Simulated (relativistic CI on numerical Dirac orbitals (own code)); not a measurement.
Computed by Dirac-Coulomb-Breit CI, KLI orbitals optimised for each configuration, model QED, unscaled Slater integrals (own radial code, finite nucleus).

The strongest absorption lines from the ground level of an ion, among the configurations computed and to levels below about 34800 eV (vacuum wavelength in nm, gf): 0.03598 (0.37), 0.04486 (0.53), 0.04489 (0.93), 0.04490 (1.7), 0.04626 (0.39), 0.04825 (0.57), 0.06128 (2.1), 0.14422 (1.1).

Problem. Which ion is it?
A. Db100+
B. Db98+
C. Db96+
D. Bk90+

Solution. B. Db98+ has 7 electrons and the ground level 2s2.2p3 2P°_3/2; the strongest line goes to 2s2.2p2.3d 2D_5/2. The pattern of lines fixes the number of electrons, and along that sequence the line energies rise steadily with the charge (about as its square where n changes within one kind of shell, about linearly where n is kept but much faster in heavy ions where fine structure, which grows about as Z⁴, sets the gap, and irregularly where shells cross), which fixes Z. Configurations outside the model, such as inner-shell arrays, can give stronger lines. At this charge energies of transitions that change n are usually good to better than 1 %, and those within a shell (Δn = 0) to a few per cent.

LS names give the leading component of a level, which can be under half, so a name can repeat, a term be missing and a line seem to break the LS rules.

The calculation behind this took 1 s (wall time) on one thread (processor not recorded).
